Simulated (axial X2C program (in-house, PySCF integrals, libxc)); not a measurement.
**What spin–orbit coupling does to AtN**

All values were computed with an in-house all-electron X2C program for linear molecules (integrals from PySCF). Spin-free means the one-electron spin-free X2C Hamiltonian; two-component (2c) means X2C with spin–orbit coupling and atomic mean-field two-electron Coulomb and Gaunt terms, so the difference of the two also holds small scalar two-electron terms. Basis: At dyall-cv3z [12s14p10d5f1g], N dyall-av3z [7s7p3d2f] (cores contracted in-house); Gaussian nuclei, density fitting, unrestricted open shells. Masses: At 209.987 u, N 14.003 u.

Spin-free state: M_S = 1, Λ = 0 (beyond evenly filled blocks: π+α, π-α); fragments At + N.

```csv
level,Re (Å),ωe (cm⁻¹),De (eV),μ (D)
PBE0,2.059,585.7,1.866,-1.97
TPSS,2.078,572.9,2.226,-2.05
```

Dipoles are positive if N is the positive end.

Two-component determinant lowest at the distance of the search:

Ω = 1 (⟨Sz⟩ = 1.00, ⟨Lz⟩ = 0.00 at PBE0); fragments At + N.

```tsv
level	Re (Å)	ωe (cm⁻¹)	De (eV)	μ (D)
PBE0	2.096	527.2	1.248	-2.18
TPSS	2.116	517.2	1.639	-2.22
```

Question: From the two tables, how do the constants change at the PBE0 level (2c against spin-free)?

Answer: At the PBE0 level Re goes up by 0.037 Å and ωe decreases by 58.5 cm⁻¹; De changes by -0.618 eV.

Occupations by symmetry block were frozen at the best pattern of an incomplete PBE0 search. Dissociation energies refer to the lowest single-determinant-based atoms at the same level and basis. Density functionals use the spin component along the axis (collinear). Without a current term, density functionals place determinants with orbital angular momentum somewhat too high. With several unpaired electrons one determinant need not be a pure state. Open-shell Ω = 0 determinants with evenly filled partner blocks cannot be reached by this program, so the Ω shown need not be the lowest component. This is the Ω = 1 component of a π² triplet; the 0⁺ component is not one determinant and can lie lowest. The determinant is spin-polarised beyond a pure state at some levels (its spin-free form has ⟨S²⟩ too high), which makes Re and μ there less reliable.

Timing: 4 timed runs behind this (inputs of 2 atoms) took 9.9 to 16 s of wall time each, on one thread of Arm Neoverse V2. The hosts were shared with other jobs.
